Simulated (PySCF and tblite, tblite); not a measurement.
One step of a conformer study of C5H5NS2, numbered as in [CH2:1]=[CH:2][c:3]1[s:4][n:5][cH:6][c:7]1[SH:8]: GFN2-xTB geometry optimisation, gas phase in tblite 0.8.0; conformer with 0°, 180°.

Torsions listed: C1–C2–C3–S4, C3–C7–S8–H8.

Input:

```
{"job": {"xc": "GFN2-xTB", "basis": "xTB", "kind": "relax"}, "charge": 0, "multiplicity": 1}
C      2.646200    -0.391800     0.130500
C      1.480100     0.268800     0.319100
C      0.207900    -0.206500    -0.080100
S     -0.069700    -1.693500    -0.918800
N     -1.712800    -1.569000    -1.043000
C     -2.087600    -0.422200    -0.494600
C     -1.051500     0.389300     0.063800
S     -1.370300     1.938800     0.849000
H      2.718300    -1.352300    -0.365700
H      3.566400     0.043700     0.485000
H      1.526600     1.221400     0.840200
H     -3.144400    -0.197100    -0.505800
H     -2.713400     1.970900     0.702600
```

Launched as:

```sh
OMP_NUM_THREADS=1 python ens_run.py task.json out
```

Output (atoms count from 0 there):

```
step      E/eV     max force
  0    -615.58469    1.775
  1    -615.65178    1.040
  2    -615.67305    0.340
  3    -615.68083    0.232
  4    -615.68691    0.217
  5    -615.69433    0.182
  6    -615.69808    0.190
  7    -615.70237    0.191
  8    -615.70540    0.175
  9    -615.70734    0.111
 10    -615.70828    0.074
 11    -615.70892    0.076
 12    -615.70944    0.079
 13    -615.70987    0.058
 14    -615.71011    0.037
 15    -615.71011    0.037
 16    -615.71018    0.025
 17    -615.71026    0.024
 18    -615.71028    0.021
 19    -615.71034    0.022
 20    -615.71039    0.019
 21    -615.71045    0.028
 22    -615.71053    0.029
 23    -615.71059    0.021
 24    -615.71063    0.014
 25    -615.71065    0.013
 26    -615.71067    0.011
 27    -615.71068    0.008
 28    -615.71069    0.006
 29    -615.71069    0.007
 30    -615.71070    0.008
 31    -615.71071    0.007
 32    -615.71071    0.008
 33    -615.71072    0.007
 34    -615.71072    0.007
 35    -615.71073    0.008
 36    -615.71074    0.007
 37    -615.71074    0.005
 38    -615.71074    0.007
 39    -615.71075    0.005
 40    -615.71075    0.003
```

Time and hardware (inputs of 13 atoms): 3.2 min, on one thread of Intel Xeon at 2.5 GHz. The hosts were shared with other jobs.
